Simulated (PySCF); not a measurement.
arsine (AsH₃), SMILES [AsH3]. Atoms are numbered in the order given.

```xyz
4

As     0.0000     0.0000     0.0723
H     -1.0974    -0.6336    -0.7954
H      0.0000     1.2671    -0.7954
H      1.0974    -0.6336    -0.7954
```
Charge 0, spin multiplicity 1.

Geometry optimised at PBE-D3(BJ)/def2-TZVPD.

Level of theory: CAM-B3LYP/def2-TZVPD in PySCF.

Atomic charges (e):

| atom | meta-Löwdin | IAO |
|---|---|---|
| As1 | 0.02 | 0.09 |
| H2 | -0.01 | -0.03 |
| H3 | -0.01 | -0.03 |
| H4 | -0.01 | -0.03 |
